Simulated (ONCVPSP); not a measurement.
# LDA (Perdew-Wang 92) ONCV dataset for Eu (Z = 63), scalar-relativistic all-electron reference.

europium, optimised norm-conserving Vanderbilt (ONCV), made with ONCVPSP 4.0.1 (LDA (Perdew-Wang 92), scalar-relativistic). Core [Kr] 4d10, reference 4f7 5s2 5p6 6s2. Waves: 5s+6s: rc 2.40 bohr, ncon 4, nbas 8, qcut 4.3 1/bohr, 2 projectors; 5p: rc 2.45 bohr, ncon 5, nbas 8, qcut 5.4 1/bohr, 2 projectors, debl 2.5 Ha; d scattering state at 0.25 Ha: rc 2.15 bohr, ncon 3, nbas 7, qcut 4.4 1/bohr, 2 projectors, debl 1.1 Ha; 4f: rc 0.85 bohr, ncon 3, nbas 8, qcut 24.1 1/bohr, 2 projectors, debl 1.5 Ha. Local part: polynomial inside 0.70 bohr (lpopt 2, dvloc0 2 Ha). Core correction: Teter function, fcfact 3, rcfact 1.25.

Q: Does the generator finish with these settings?

A: No. ONCVPSP 4.0.1 stopped with "sratom123: lschfb convergence ERROR n,l,iter= 4 3 4": the all-electron bound-state solver failed for one shell.

Cost: the ONCVPSP run behind this lasted 0.06 s of wall time on one thread (processor not recorded).
